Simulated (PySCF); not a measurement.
## How the method moves the HOMO and LUMO of `FC(F)=C(F)BP`

C₂H₃BF₃P.
Z-matrix (Å and degrees, PBE0-D3(BJ)/def2-SVP geometry), rows numbered from 1:
```
F 
C   1  1.2988
F   2  1.2993  1  111.69
C   2  1.3517  1  124.06  3   179.94
F   4  1.3460  2  115.11  1     0.12
B   4  1.5254  2  123.75  1  -178.66
P   6  1.8793  4  120.77  2  -174.10
H   6  1.2045  4  119.16  2    -1.84
H   7  1.4204  6  102.23  4   -40.53
H   7  1.4200  6  100.99  4  -142.82
```

Basis pcSseg-1 throughout (PySCF), one geometry. Isolated species at its PBE0-D3(BJ)/def2-SVP geometry (one conformer only).

Problem. How do the orbital energies, the gap and the dipole change with the method?

Solution. 
```csv
method,kind,HOMO (eV),LUMO (eV),gap (eV),μ (D),SCF cycles
OPBE,GGA,-6.20,-2.90,3.30,1.13,16
PBE,GGA,-6.23,-3.00,3.23,1.03,15
LDA,LDA,-6.42,-3.25,3.17,1.04,15
B3LYP,global hybrid,-7.18,-2.42,4.76,1.08,14
PBE0,global hybrid,-7.40,-2.26,5.14,1.17,14
mPW1PW91,global hybrid,-7.43,-2.28,5.15,1.17,14
BHandHLYP,global hybrid,-8.41,-1.32,7.09,1.25,13
HF,Hartree–Fock,-9.93,1.17,11.10,1.50,11
```

The HOMO spans 3.73 eV, from OPBE down to HF, and the gap runs from 3.17 eV (LDA) to 11.10 eV (HF). Over the methods OPBE (0 %), PBE (0 %), LDA (0 %), B3LYP (20 %), PBE0 (25 %), mPW1PW91 (25 %), BHandHLYP (50 %), HF (100 %), a straight line through the gap against the share of exact exchange rises by 0.79 eV for each 10 % (correlation coefficient 1.000). The dipole ranges from 1.03 D (PBE) to 1.50 D (HF). This basis has no diffuse functions.

Cost: 8 timed runs behind this (inputs of 10 atoms) needed 6.1 to 18 s of wall time each (median 13 s), on one thread of Arm Neoverse V1. Among them: HF/pcSseg-1 NMR shielding, 6.1 s; BHandHLYP/pcSseg-1 NMR shielding, 12 s; PBE0/pcSseg-1 NMR shielding, 12 s; mPW1PW91/pcSseg-1 NMR shielding, 13 s; PBE/pcSseg-1 NMR shielding, 17 s; OPBE/pcSseg-1 NMR shielding, 18 s. The times give a sense of scale, and aren't a controlled comparison. The hosts were shared with other jobs, which can slow a run.
